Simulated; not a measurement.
```yaml
crystal:
  periodic: [false, false, false]
  atoms:
    - {symbol: Cs, position_ang: [-0.258249, -3.791676, -2.128383]}
    - {symbol: Cs, position_ang: [-1.458261, -0.209911, 1.691371]}
    - {symbol: Cs, position_ang: [1.535959, 1.163654, -1.139825]}
    - {symbol: I, position_ang: [-1.758977, -0.535861, -2.106360]}
    - {symbol: I, position_ang: [-0.989080, 3.417683, 0.605252]}
    - {symbol: I, position_ang: [1.569954, -2.261185, 0.553455]}
    - {symbol: I, position_ang: [1.358653, 2.217286, 2.524490]}
basis:
  gaussian: {orbitals: def2-TZVP, initial_orbitals: start.molden}
magnetization: {spin_polarized: true, initial_magnetization: 1}
hamiltonian: {xc: {name: CAM-B3LYP}, dispersion: d4}
scf: {omitted_lower_state_checks: [starts]}
output: {orbitals: {seedname: orbitals}}
```

The file start.molden holds the orbitals of an earlier run on this structure, at another level or in another basis.

```sh
$ dft run in.yaml --threads 4 --pin off --events-out ev --progress --plain --max-ram 4787MiB
```

Task: Does this run fit into the memory that it is given?

Result: No. It has 287 basis functions, and the program plans for 6 GiB where 5 GiB are given.

Run time: the CAM-B3LYP-D4/def2-TZVP single point behind this (7 atoms in its input) lasted 2.8 s of wall time on 4 threads of Intel Xeon 6975P-C. The host was shared, and the program was a development build.
